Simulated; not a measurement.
Cr3+, 21 electrons, occupied as [Ne] 3s2 3p4 3d3 4p2 (not the ground configuration).

All-electron calculation, non-relativistic Kohn-Sham, r2SCAN, spin-polarised, spherical densities, point nucleus; open shells are filled with parallel spins first; meta-GGA in the generalised Kohn-Sham scheme. Program: a radial shooting solver on a logarithmic mesh with Libxc functionals.

Energy parts (Ry):
| part | energy |
|---|---|
| total | -2075.31699 |
| kinetic | 2073.82709 |
| electron-nucleus | -4842.29676 |
| Hartree | 786.50191 |
| exchange-correlation | -93.34924 |

Orbitals (lengths in bohr, moments of r in powers of bohr):
| orbital | occ. | eigenvalue (Ry) | <1/r> | <r> |
|---|---|---|---|---|
| 1s up | 1 | -435.4573 | 23.52 | 0.06420 |
| 1s down | 1 | -435.3442 | 23.52 | 0.06419 |
| 2s up | 1 | -53.86416 | 4.997 | 0.2954 |
| 2s down | 1 | -53.64788 | 5.007 | 0.2945 |
| 2p up | 3 | -46.44107 | 4.929 | 0.2607 |
| 2p down | 3 | -46.20051 | 4.936 | 0.2600 |
| 3s up | 1 | -10.07406 | 1.628 | 0.8654 |
| 3s down | 1 | -9.28059 | 1.595 | 0.8792 |
| 3p up | 3 | -7.89335 | 1.524 | 0.8959 |
| 3p down | 1 | -7.10909 | 1.494 | 0.9123 |
| 3d up | 3 | -4.40134 | 1.294 | 0.9634 |
| 3d down | 0 | -3.64443 | 1.274 | 0.9879 |
| 4s up | 0 | -2.70599 | 0.5944 | 2.236 |
| 4p up | 2 | -2.16198 | 0.5370 | 2.455 |
| 4d up | 0 | -1.35159 | 0.4405 | 2.989 |
| 4f up | 0 | -0.75484 | 0.3002 | 3.915 |

The highest occupied level is 4p up at -29.415 eV. The configuration is held as typed, so some empty levels lie below it. Summed over all electrons, <r^2> = 23.16 bohr^2, which gives a Langevin (diamagnetic) susceptibility term of -18.3 x 10^-6 cm^3/mol.

The run behind this took 0.15 s of wall time on one thread (processor not recorded).
